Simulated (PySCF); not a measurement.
Two species compared at the same levels of theory.

First species: C5H9NOSi.
SMILES: `C#C/C(=N\[SiH3])[C@@H](C)O`

Second species: C5H9NOSi.
InChI=1S/C5H9NOSi/c1-4-2-3-7-5(4)6-8/h2-3,6H,1,8H3

Levels: CAM-B3LYP/def2-SVPD for dipole moment, HOMO energy, LUMO energy, HOMO–LUMO gap, static isotropic polarisability and electronic spatial extent ⟨r²⟩ about the centre of nuclear charge; TDDFT CAM-B3LYP/def2-SVPD for lowest singlet excitation; TDA CAM-B3LYP/def2-SVPD for lowest triplet excitation (Tamm–Dancoff); GFN2-xTB for rotational constant A and rotational constant C. Geometries: GFN2-xTB. Each species is one conformer at its optimised geometry, gas phase, non-relativistic unless stated. Electronic properties by PySCF.

The conformers computed, where there is a choice (atom-mapped SMILES and torsion angles):
- `[CH:1]#[C:2]/[C:3](=[N:4]\[SiH3:5])[C@@H:6]([CH3:7])[OH:8]`: C2–C3–C6–C7 66°, H–O8–C6–C3 -16°
- `[CH3:1][c:2]1[cH:3][cH:4][o:5][c:6]1[NH:7][SiH3:8]`: O5–C6–N7–Si8 1°

```tsv
property	column X	column Y
dipole moment	3.23 D	1.30 D
HOMO energy	-9.13 eV	-6.55 eV
LUMO energy	-0.78 eV	0.98 eV
HOMO–LUMO gap	8.35 eV	7.53 eV
lowest singlet excitation	4.18 eV	4.76 eV
lowest triplet excitation (Tamm–Dancoff)	3.68 eV	3.70 eV
static isotropic polarisability	98.1 au	95.1 au
electronic spatial extent ⟨r²⟩ about the centre of nuclear charge	1364 bohr²	1290 bohr²
rotational constant A	2.105 GHz	3.245 GHz
rotational constant C	0.870 GHz	0.902 GHz
```

(1) Which column belongs to which species?

(2) How does each property change from the first species to the second?

## Answers

(1) Column X is the first species and column Y the second. The first has 17 atoms and 68 electrons, the second 17 and 68.

(2) dipole moment -1.93 D; HOMO energy +2.58 eV; LUMO energy +1.76 eV; HOMO–LUMO gap -0.82 eV; lowest singlet excitation +0.58 eV; lowest triplet excitation (Tamm–Dancoff) +0.02 eV; static isotropic polarisability -3.0 au; electronic spatial extent ⟨r²⟩ about the centre of nuclear charge -74 bohr²; rotational constant A +1.140 GHz; rotational constant C +0.032 GHz.

On the first: The dipole equals about 10.8 × 10⁻³⁰ C·m (1 D = 3.33564 × 10⁻³⁰ C·m). No computed singlet falls in the visible range (750 to 380 nm, 1.65 to 3.26 eV); S1 lies 0.92 eV above its blue end.

On the second: The vertical singlet–triplet gap S1 − T1 is 1.06 eV (TDDFT singlet less Tamm–Dancoff triplet). The polarisability is 14.10 Å³ as a volume (1 au = 0.148185 Å³), or 1.40 au for each of the 68 electrons. GFN2-xTB frequencies show an imaginary mode (27i cm⁻¹), so this geometry is no minimum at that level.

Cost: of two timed runs behind this (TDDFT CAM-B3LYP/def2-SVPD; inputs of 17 atoms), the shorter took 1.8 min of wall time and the longer 2.1 min, on one thread of Arm Neoverse N1. The hosts were shared with other jobs.
